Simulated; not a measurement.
`N#CC[SeH]` + `CO[SiH2]F` → `F[SiH2]OC[SeH]` + acetonitrile  (formal exchange of groups at the Se–C bond)

Calculated with an electronic-structure code (gas phase, PBE0-D4/def2-TZVP geometries, no zero-point term in ΔE). CCSD(T)/CBS is the MP2 limit (def2-TZVPP, def2-QZVPP) plus CCSD(T) − MP2 in def2-TZVPP, frozen cores. This one scheme is used for every species. Functionals use def2-TZVPP. For Se outer-core shells are correlated without core-valence functions, which leaves a few kJ/mol of doubt a bond. Scalar relativity is left out up to krypton. Each species was taken in one conformer, which may not be the lowest.

`N#CC[SeH]`:

Cartesian coordinates in Å:
```
N 2.413 0.408 0.631
C 1.291 0.372 0.383
C -0.117 0.315 0.067
Se -0.562 -1.501 -0.557
H -0.346 1.032 -0.720
H -0.702 0.543 0.957
H -1.978 -1.168 -0.761
```

`CO[SiH2]F`:

Z-matrix (Å, degrees):
```
C
O 1 1.412
H 1 1.094 2 110.6
H 1 1.091 2 108.3 3 119.2
H 1 1.096 2 111.7 3 -121.3
Si 2 1.623 1 125.2 3 82.5
F 6 1.598 2 111.1 1 -70.1
H 6 1.474 2 106.8 1 172.1
H 6 1.483 2 110.6 1 47.2
```

`F[SiH2]OC[SeH]`:

Z-matrix (Å, degrees):
```
Si
O 1 1.635
F 1 1.596 2 109.6
H 1 1.476 2 104.9 3 -116.8
H 1 1.476 2 113.1 3 119.8
C 2 1.392 1 128.1 3 -48.5
Se 6 1.963 2 115.7 1 -45.7
H 6 1.088 2 108.4 1 -167.2
H 6 1.093 2 111.3 1 72.5
H 7 1.469 6 94.6 2 -70.1
```

`CC#N`:

Cartesian coordinates in Å:
```
C 0.087 -0.454 0.152
C -0.172 0.898 -0.301
N -0.377 1.969 -0.660
H -0.610 -1.148 -0.320
H 1.105 -0.748 -0.106
H -0.033 -0.516 1.235
```

Problem. Is it downhill or uphill in electronic energy at CCSD(T)/CBS, and by how much? (An estimate is asked.)

Solution. The calculation gave: Downhill: ΔE = -0.27 eV.

Problem. What do these levels give: r2SCANh-D4, r2SCAN0-D4, r2SCAN, PBE0, HF/def2-TZVPP, MP2/CBS(def2)? (An estimate is asked.)

Solution. The calculation gave: r2SCANh-D4 -0.31, r2SCAN0-D4 -0.31, r2SCAN -0.31, PBE0 -0.27, HF/def2-TZVPP -0.20, MP2/CBS(def2) -0.27 eV.

Problem. What do rigid-rotor, harmonic-oscillator terms from PBE0-D4/def2-TZVP frequencies (298.15 K, 1 bar) make of the CCSD(T)/CBS value? (Estimate.)

Solution. The calculation gave: ΔZPE = 0.00 eV, ΔH = -0.28 eV, ΔS = -20 J/(mol·K), ΔG = -0.21 eV. Modes under 50 cm⁻¹ make the entropy rough.

Largest T1 diagnostic among the species: 0.012.

Leaving LDA and LC-ωPBE aside and taking each functional with its dispersion term where it has one, the values, not all of them listed here, spread over 0.08 eV, from r2SCAN-D4 to B2PLYP. LDA lies −0.08 eV from PBE without D4. The D4 term adds −0.04 eV with B3LYP and −0.02 eV with PBE0; it sums over pairs of atoms, weighted by their polarisabilities, and B3LYP, whose exchange is more repulsive, gets the larger term.

B3LYP here is the variant with VWN-RPA as its local correlation; programs differ in this.

Wall times of runs on species here (6 to 10 atoms): LC-wPBE/def2-TZVPP single point (3 runs), 0.6 to 2.7 s each on 2 to 4 threads; r2SCAN-D4/def2-TZVPP single point (4 runs), 0.85 to 6 s each on 2 to 4 threads; r2SCAN0-D4/def2-TZVPP single point (4 runs), 0.8 to 6 s each on 2 to 4 threads; MP2/def2-QZVPP single point (3 runs), 19 to 22 s each on 2 to 4 threads; CCSD(T)/def2-QZVPP single point, 35 s on 4 threads; PBE0-D4/def2-TZVP vibrational analysis (4 runs), 12 s to 2.2 min each on 2 to 4 threads. They ran on Arm Neoverse V2 or Intel Xeon Platinum 8488C (where recorded). Some hosts were shared, and the program was a development build.
